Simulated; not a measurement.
Effect of the nuclear size on the francium ion Fr3+, [Hg] 6p4. Calculated with a radial shooting solver on a logarithmic mesh with Libxc functionals: Dirac Kohn-Sham, BLYP, spin-unpolarised, spherical densities, finite nucleus; open shells fill j = l - 1/2 first; Fermi nuclear charge, rms radius 5.6951 fm. The rms radius is varied about that value; shifts are against it.

rms radius (fm)  total energy shift (eV)  density at nucleus (e/bohr^3)  1s1/2 shift (meV)  2s1/2 shift (meV)  5p1/2 shift (meV)  6s1/2 shift (meV)  6p1/2 shift (meV)  6p3/2 shift (meV)  7s1/2 (empty) shift (meV)
5.0572                             -46.9                      4.337e+06             -18400              -2940             -0.073              -7.02              0.357              0.825                      -1.55
5.2395                             -33.8                      4.262e+06             -13300              -2120             -0.054              -5.05              0.257              0.594                      -1.12
5.6951                                 0                      4.088e+06              0.000              0.000              0.000              0.000              0.000              0.000                      0.000
5.9742                              21.4                      3.992e+06               8400               1340              0.037               3.20             -0.162             -0.376                      0.708
6.669                               76.8                      3.779e+06              30200               4820              0.144               11.5             -0.582              -1.35                       2.54

Slopes of the eigenvalues against <r^2> in GHz/fm^2, as finite differences over the two radii next to the reference (eigenvalue slopes, not the field-shift constants of lines): 1s1/2 636000, 2s1/2 102000, 5p1/2 2.66, 6s1/2 242, 6p1/2 -12.3, 6p3/2 -28.5, 7s1/2 (empty) 53.6.

Cost: 5 timed runs behind this took 0.13 s of wall time each, on one thread (processor not recorded).
